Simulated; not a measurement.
The numbers below are computed, except where a source is named.
Ionisation ladder of bismuth, from Bi LXVII to Bi LXXXIII. Each ion is in the ground configuration listed by NIST, and IE = E(next ion) - E(this ion), with E = 0 for the bare nucleus. Code: a radial shooting solver on a logarithmic mesh with Libxc functionals. Model: scalar-relativistic Kohn-Sham, exchange-only LDA, spin-polarised, spherical densities, point nucleus; open shells are filled with parallel spins first (spin-orbit coupling, left out, can overturn this in heavy ions).

species,configuration,"IE, Delta-SCF (eV)",-e(HOMO) (eV),HOMO,"IE, NIST (eV)",kind,error (eV)
Bi LXVII,[Ne] 3s2 3p5,7893.6,7828.9,3p down,7720,theory,+173.6
Bi LXVIII,[Ne] 3s2 3p4,8030.9,7967.3,3p down,7870,theory,+160.9
Bi LXIX,[Ne] 3s2 3p3,8210.6,8143.3,3p up,8010,theory,+200.6
Bi LXX,[Ne] 3s2 3p2,8353.0,8286.0,3p up,8780,theory,-427.0
Bi LXXI,[Ne] 3s2 3p1,8493.2,8427.4,3p up,8950,theory,-456.8
Bi LXXII,[Ne] 3s2,9297.5,9238.1,3s,9270,theory,+27.5
Bi LXXIII,[Ne] 3s1,9453.0,9392.7,3s up,9430,theory,+23.0
Bi LXXIV,[Ne],20791,20612,2p,20130,theory,+661.0
Bi LXXV,[He] 2s2 2p5,21169,20991,2p down,20500,theory,+669.1
Bi LXXVI,[He] 2s2 2p4,21540,21366,2p down,20920,theory,+619.6
Bi LXXVII,[He] 2s2 2p3,22043,21856,2p up,21300,theory,+743.0
Bi LXXVIII,[He] 2s2 2p2,22431,22246,2p up,24150,theory,-1718.7
Bi LXXIX,[He] 2s2 2p1,22812,22631,2p up,24640,theory,-1828.1
Bi LXXX,[He] 2s2,25320,25176,2s,25260,theory,+59.6
Bi LXXXI,[He] 2s1,25711,25564,2s up,25656.9,theory,+53.9
Bi LXXXII,[He],102624,102038,1s,102251.8,theory,+371.8
Bi LXXXIII,1s1,104281,103690,1s up,104133.4,theory,+147.9

Reference values: NIST Atomic Spectra Database (exp. = measured, semi-emp. = semi-empirical, theory = theoretical value adopted there). The ionisation energy per charge of the ion left behind rises most, in proportion, at Bi LXXXII ([He]), from 317.42 to 1251.5 eV. Open shells are spherical and high-spin; term and fine-structure splittings are not resolved. Spin-orbit splitting is averaged out at the scalar-relativistic level. Nuclear size, the Breit interaction and QED, all absent here, shift the 1s and 2s values of heavy ions.

Run times: 17 timed runs behind this took 0.03 to 0.14 s of wall time each (median 0.08 s), on one thread (processor not recorded).
